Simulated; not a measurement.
Starting geometry of a relaxation: Ga(Me)3 (intended: SMILES [CH3][Ga]([CH3])[CH3]), torsions set: C2-Ga1-C6-H7 = 120 deg, C2-Ga1-C10-H11 = 90 deg.

```xyz
13

Ga    -0.0095     0.0044     0.0074
C     -1.4307    -1.4573    -0.1791
H     -1.1406    -2.1893    -0.9385
H     -2.3957    -1.0388    -0.4801
H     -1.5718    -2.0004     0.7596
C     -0.1571     1.7346    -1.0766
H     -0.2195     2.6059    -0.4183
H     -1.0589     1.7348    -1.6960
H      0.7058     1.8742    -1.7339
C      1.5891    -0.2745     1.2547
H      2.4274    -0.7427     0.7312
H      1.3244    -0.9244     2.0940
H      1.9373     0.6734     1.6758
```
Charge 0, spin multiplicity 1.

**Question.** Where does a relaxation with PBE/def2-TZVP, restricted as run take it?

**Answer.** After 34 energy evaluations the energy has fallen by 1.75 kcal/mol and the intended bonds are there. The end point (C1): very flat minimum (lowest mode 17 cm⁻¹; its symmetry is not resolved). The set torsions now read 107, 67°.

Final geometry:
Bonds (Å): Ga1–C2 1.991, Ga1–C6 1.991, Ga1–C10 1.991, C2–H3 1.102, C2–H4 1.101, C2–H5 1.098, C6–H7 1.102, C6–H8 1.098, C6–H9 1.100, C10–H11 1.102, C10–H12 1.100, C10–H13 1.098; angles (°): C2–Ga1–C6 119.8, C2–Ga1–C10 120.1, C6–Ga1–C10 120.1, Ga1–C2–H3 109.7, Ga1–C2–H4 110.5, Ga1–C2–H5 112.8, H3–C2–H4 106.6, H3–C2–H5 108.3, H4–C2–H5 108.7, Ga1–C6–H7 109.3, Ga1–C6–H8 112.7, Ga1–C6–H9 111.0, H7–C6–H8 107.9, H7–C6–H9 106.8, H8–C6–H9 108.9, Ga1–C10–H11 109.6, Ga1–C10–H12 110.7, Ga1–C10–H13 112.8, H11–C10–H12 106.7, H11–C10–H13 108.1, H12–C10–H13 108.8.

Bonds are judged by distance (1.2 times the sum of covalent radii, 1.32 for bridging hydrogen, 1.5 where pieces are held stiffly; atoms across a flat four-ring of two O, N, S or halogen bridges, and doubly bridged s-block atoms, are not joined).
